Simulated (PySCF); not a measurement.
Input for PySCF:
```python
from pyscf import gto, scf, dft, tdscf

mol = gto.M(
    atom='''
Br   -0.00000000   -0.00000000   -1.14058940
Br    0.00000000    0.00000000    1.14058940
''',
    basis='6-31g',
    verbose=4,
)

mf = dft.RKS(mol)
mf.xc = 'lc_wpbe'
mf.kernel()
td = mf.TDDFT()
td.nstates = 5
td.kernel()
td.analyze()
```

**Question.** What does this run give for the HOMO-LUMO gap, total energy, excitation energies found, lowest excitation energy found, nuclear repulsion energy?

**Answer.** 
```json
{
  "HOMO-LUMO gap": "9.37 eV",
  "total_energy": "-5146.799271 Ha",
  "excitation_energies_found": "2.93, 2.93, 5.28, 5.28, 9.20 eV",
  "lowest_excitation_energy_found": "2.93 eV",
  "nuclear_repulsion_energy": "284.1698 Eh"
}
```
